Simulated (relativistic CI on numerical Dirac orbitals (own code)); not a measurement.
# Electric-dipole transitions in Sg81+

Computed by Dirac-Coulomb-Breit CI, separate exchange-only KLI orbitals for each configuration, model QED, unscaled Slater integrals (own radial code, finite nucleus).

Configurations in the expansion (outside the closed core [Ne]): 3s²3p⁶3d⁷, 3s²3p⁵3d⁸, 3s²3p⁴3d⁹, 3s3p⁶3d⁸, 3p⁶3d⁹, 3s3p⁵3d⁹, 3s²3p⁶3d⁶4s, 3s²3p⁶3d⁶4p, 3s²3p⁴3d⁸4s, 3s²3p⁶3d⁶4d, 3s²3p⁵3d⁷4s, 3s²3p⁶3d⁶4f, 3s²3p⁴3d⁸4p, 3s²3p⁶3d⁵4s², 3s²3p⁵3d⁷4p, 3s²3p⁴3d⁸4d, 3s²3p⁶3d⁵4s4p, 3s3p⁵3d⁸4s, 3s²3p⁵3d⁷4d, 3s²3p⁶3d⁵4s4d, 3s²3p⁶3d⁶5s, 3s²3p⁶3d⁵4p², 3s3p⁵3d⁸4p, 3s²3p⁵3d⁶4s², 3s3p⁶3d⁷4s, 3s²3p⁶3d⁶5p, 3s3p⁵3d⁸4d, 3s²3p⁶3d⁶5d, 3s²3p⁶3d⁶5f, 3s²3p⁶3d⁶5g, 3p⁶3d⁸4s, 3s3p⁶3d⁷4p, 3s²3p⁴3d⁷4s², 3p⁶3d⁸4p, 3s3p⁶3d⁶4s², 3s²3p⁵3d⁷5s. Levels of other configurations are missing.

| λ vac (nm) | Lower | Upper | A (s⁻¹) | gf | Branching (%) |
| --- | --- | --- | --- | --- | --- |
| 0.26066 | 3s²3p⁶3d⁷ ⁴F9/2 [1] | 3s²3p⁶3d⁶4p ⁴D°7/2 [210] | 1.39e+14 | 1.13e+00 | 79.9 |
| 0.26076 | 3s²3p⁶3d⁷ ⁴F7/2 [4] | 3s²3p⁵3d⁷4s ²G°7/2 [315] | 9.30e+13 | 7.58e-01 | 80.5 |
| 0.26082 | 3s²3p⁶3d⁷ ⁴F7/2 [4] | 3s²3p⁶3d⁶4p ⁴D°5/2 [313] | 1.27e+14 | 7.78e-01 | 72.1 |
| 0.26109 | 3s²3p⁶3d⁷ ⁴F9/2 [1] | 3s²3p⁵3d⁷4s ⁴F°9/2 [201] | 1.73e+14 | 1.77e+00 | 98.4 |
| 0.26113 | 3s²3p⁶3d⁷ ²H11/2 [7] | 3s²3p⁵3d⁷4s ²I°13/2 [336] | 1.02e+14 | 1.46e+00 | 94.9 |
| 0.26132 | 3s²3p⁶3d⁷ ²D5/2 [3] | 3s²3p⁵3d⁷4s ²F°7/2 [233] | 1.41e+14 | 1.16e+00 | 93.8 |
| 0.26135 | 3s²3p⁶3d⁷ ²H11/2 [7] | 3s²3p⁶3d⁶4p ²H°11/2 [327] | 1.23e+14 | 1.51e+00 | 86.7 |
| 0.26141 | 3s²3p⁶3d⁷ ⁴F7/2 [4] | 3s²3p⁵3d⁷4s ⁴G°9/2 [305] | 8.36e+13 | 8.56e-01 | 84.2 |
| 0.26159 | 3s²3p⁶3d⁷ ⁴F9/2 [5] | 3s²3p⁵3d⁷4s ⁴G°11/2 [308] | 9.97e+13 | 1.23e+00 | 86.1 |
| 0.26167 | 3s²3p⁶3d⁷ ⁴F9/2 [1] | 3s²3p⁵3d⁷4s ⁴G°11/2 [199] | 1.60e+14 | 1.97e+00 | 99.8 |
| 0.26179 | 3s²3p⁶3d⁷ ²P3/2 [2] | 3s²3p⁶3d⁶4p ²D°5/2 [213] | 1.28e+14 | 7.91e-01 | 88.6 |
| 0.28253 | 3s²3p⁶3d⁷ ⁴F9/2 [1] | 3s²3p⁶3d⁶4p ²H°11/2 [149] | 6.41e+13 | 9.21e-01 | 99.8 |
| 0.28262 | 3s²3p⁶3d⁷ ⁴F9/2 [1] | 3s²3p⁶3d⁶4p ⁴F°9/2 [148] | 5.60e+13 | 6.71e-01 | 99.8 |
| 0.28306 | 3s²3p⁶3d⁷ ²H11/2 [7] | 3s²3p⁶3d⁶4p ²H°11/2 [227] | 7.09e+13 | 1.02e+00 | 69.8 |
| 0.46700 | 3s²3p⁶3d⁷ ²H9/2 [15] | 3s²3p⁵3d⁸ ²F°7/2 [72] | 8.38e+13 | 2.19e+00 | 55.3 |
| 0.47013 | 3s²3p⁶3d⁷ ⁴F9/2 [5] | 3s²3p⁵3d⁸ ²G°9/2 [61] | 3.76e+13 | 1.25e+00 | 27.7 |
| 0.47109 | 3s²3p⁵3d⁸ ²H°11/2 [33] | 3s²3p⁴3d⁹ ²G9/2 [95] | 1.25e+14 | 4.16e+00 | 71.1 |
| 0.47112 | 3s²3p⁶3d⁷ ⁴F7/2 [4] | 3s²3p⁵3d⁸ ⁴D°7/2 [60] | 3.52e+13 | 9.37e-01 | 27.9 |
| 0.47231 | 3s²3p⁶3d⁷ ²H11/2 [7] | 3s²3p⁵3d⁸ ²G°9/2 [61] | 8.57e+13 | 2.87e+00 | 63.2 |
| 0.47254 | 3s²3p⁶3d⁷ ⁴F9/2 [5] | 3s²3p⁵3d⁸ ⁴D°7/2 [60] | 3.50e+13 | 9.38e-01 | 27.8 |
| 0.47270 | 3s²3p⁶3d⁷ ²F7/2 [10] | 3s²3p⁵3d⁸ ²F°5/2 [63] | 6.93e+13 | 1.39e+00 | 52.0 |
| 0.47494 | 3s²3p⁶3d⁷ ⁴P5/2 [8] | 3s²3p⁵3d⁸ ⁴D°7/2 [60] | 4.26e+13 | 1.15e+00 | 33.8 |
| 0.47583 | 3s²3p⁶3d⁷ ²H9/2 [15] | 3s²3p⁵3d⁸ ²H°9/2 [69] | 5.06e+13 | 1.72e+00 | 82.6 |
| 0.49949 | 3s²3p⁵3d⁸ ⁴G°11/2 [19] | 3s3p⁶3d⁸ ⁴F9/2 [70] | 9.21e+13 | 3.44e+00 | 61.7 |
| 1.2345 | 3s²3p⁶3d⁷ ⁴F9/2 [1] | 3s²3p⁵3d⁸ ²F°7/2 [24] | 1.02e+13 | 1.87e+00 | 89.8 |
| 1.2485 | 3s²3p⁶3d⁷ ⁴F9/2 [5] | 3s²3p⁵3d⁸ ²G°7/2 [38] | 8.21e+12 | 1.53e+00 | 81.6 |
| 1.2540 | 3s²3p⁶3d⁷ ²D5/2 [3] | 3s²3p⁵3d⁸ ²P°3/2 [27] | 7.60e+12 | 7.16e-01 | 71.5 |
| 1.2577 | 3s²3p⁶3d⁷ ²H11/2 [7] | 3s²3p⁵3d⁸ ²G°9/2 [40] | 8.27e+12 | 1.96e+00 | 84.8 |
| 1.2740 | 3s²3p⁶3d⁷ ²D5/2 [3] | 3s²3p⁵3d⁸ ²D°5/2 [26] | 5.20e+12 | 7.59e-01 | 84.0 |
| 1.2899 | 3s²3p⁶3d⁷ ⁴F9/2 [1] | 3s²3p⁵3d⁸ ⁴F°9/2 [22] | 5.15e+12 | 1.28e+00 | 97.7 |

Terms are leading LS components. Brackets give the number of a level in order of energy, since labels repeat. The list gives strong lines, with weight on those to low levels, without lines whose two gauges differ by over a factor of 2.5, among the lowest 400 of 9853 levels, so that lines to higher ones, which can be the strongest, are missing. Levels whose partners in the same complex of configurations lie outside the list can be far off, and so can their lines. Rates are taken at the computed energies, electric ones in the length gauge.

At this charge energies of transitions that change n are usually good to better than 1 %, and those within a shell (Δn = 0) to a few per cent.

LS names give the leading component of a level, which can be under half, so a name can repeat, a term be missing and a line seem to break the LS rules.

The calculation behind this took 8.2 s of wall time on one thread (processor not recorded).
